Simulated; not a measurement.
Dispersion coefficients C6 (hartree bohr^6) between ground-configuration atoms and ions, from the Casimir-Polder integral (3/pi) of alpha_A(iw) alpha_B(iw). Method: scalar-relativistic Kohn-Sham, LDA (Slater exchange, VWN5 correlation), spin-polarised, spherical densities, finite nucleus; open shells are filled with parallel spins first (spin-orbit coupling, left out, can overturn this in heavy ions); Fermi nuclear charge, rms radius of each element as measured or else 0.836 A^(1/3) + 0.57 fm; computed with a radial shooting solver on a logarithmic mesh with Libxc functionals. Response by self-consistent Sternheimer equations with the Hartree and adiabatic LDA kernel, the relativistic mass of each level held fixed and spin-orbit coupling left out. For heavy and open-shell atoms this level of theory can miss by tens of per cent.

| C6 | Te | B3+ | Eu+ | Cd3+ | Hf | Sc2+ |
|---|---|---|---|---|---|---|
| Te | 447.2 |  |  |  |  |  |
| B3+ | 0.5238 | 0.002835 |  |  |  |  |
| Eu+ | 498.6 | 0.5201 | 615.3 |  |  |  |
| Cd3+ | 72.26 | 0.1714 | 72.56 | 17.26 |  |  |
| Hf | 705.4 | 0.6869 | 857.6 | 100.2 | 1202 |  |
| Sc2+ | 75.14 | 0.1376 | 78.35 | 15.65 | 109.3 | 14.86 |

Static polarisabilities (bohr^3): Te ([Kr] 4d10 5s2 5p4) 40.68, B3+ ([He]) 0.02092, Eu+ ([Xe] 4f7 6s1) 71.38, Cd3+ ([Kr] 4d9) 3.839, Hf ([Xe] 4f14 5d2 6s2) 94.77, Sc2+ ([Ar] 3d1) 5.032. The combination rule 2 Ca Cb / ((alpha_b/alpha_a) Ca + (alpha_a/alpha_b) Cb) gives 484.7 for Te-Eu+, against 498.6 from the integral.

Run times: 6 timed runs behind this took 0.12 to 2.1 s of wall time each (median 1.5 s), on one thread (processor not recorded).
